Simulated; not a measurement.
Program: an electronic-structure code.

Input:

```yaml
accuracy: low
crystal:
  lattice:
    - [6.0, 0.0, 0.0]
    - [0.0, 6.0, 0.0]
    - [0.0, 0.0, 6.0]
  atoms:
    - { symbol: O, position: [0.77511272, 0.99666773, 0.8358809] }
    - { symbol: H, position: [0.61021117, 0.99487634, 0.81964237] }
    - { symbol: H, position: [0.7950552, 1.12074649, 0.94305867] }
    - { symbol: O, position: [0.38617506, 1.04774482, 0.65554881] }
    - { symbol: H, position: [0.27561007, 1.18198595, 0.59340887] }
    - { symbol: H, position: [0.25454505, 0.94235929, 0.68093222] }
    - { symbol: O, position: [0.97785045, 0.27781203, 0.52831618] }
    - { symbol: H, position: [0.95821148, 0.13709373, 0.61050771] }
    - { symbol: H, position: [0.90822141, 0.40585262, 0.61807272] }
    - { symbol: O, position: [0.1174063, 0.7349559, -0.23513544] }
    - { symbol: H, position: [0.15393161, 0.62960627, -0.10930541] }
    - { symbol: H, position: [-0.04835191, 0.75629962, -0.20143022] }
    - { symbol: O, position: [0.27956466, 0.39942488, 0.0252471] }
    - { symbol: H, position: [0.39290965, 0.43100203, 0.13809683] }
    - { symbol: H, position: [0.35755252, 0.28682403, -0.08317073] }
    - { symbol: O, position: [0.68891164, 0.24024053, 0.20314598] }
    - { symbol: H, position: [0.58437318, 0.20320532, 0.31587386] }
    - { symbol: H, position: [0.81558484, 0.28338498, 0.29541936] }
    - { symbol: S, position: [0.51305585, 0.59165855, 0.46764994] }
    - { symbol: H, position: [0.45502029, 0.81002333, 0.49509331] }
    - { symbol: H, position: [0.70763152, 0.63160482, 0.35794346] }
basis:
  ecutwfc: 420.0
kpoints:
  mp_grid: { grid: [1, 1, 1] }
hamiltonian:
  xc: pbe
scf:
  occupations: { method: fermi_dirac, width: 0.02 }
  lower_state_search: "off"
  max_iter: 84
md:
  timestep: 0.5
  n_steps: 25
  ensemble: nve
  temperature: 700.0
  initial_velocities: maxwell_boltzmann
  seed: 927419
  friction: 0.01
```

Command:

```bash
$ dft run input.yaml --threads 1 --pin off --max-ram 3072MiB --backend cpu --events-out ev --progress --plain --runs-dir out
```

Question: What does the program answer?

Answer: The input was rejected before any iteration.

```
Error: invalid value for `md.friction`: only applies to ensemble: nvt_langevin or npt_langevin — drop it or switch ensemble
```

Timing: the PBE dynamics run behind this (21 atoms in its input) lasted 0.02 s of wall time on one thread of Arm Neoverse V2. The host was shared, and the program was a development build.
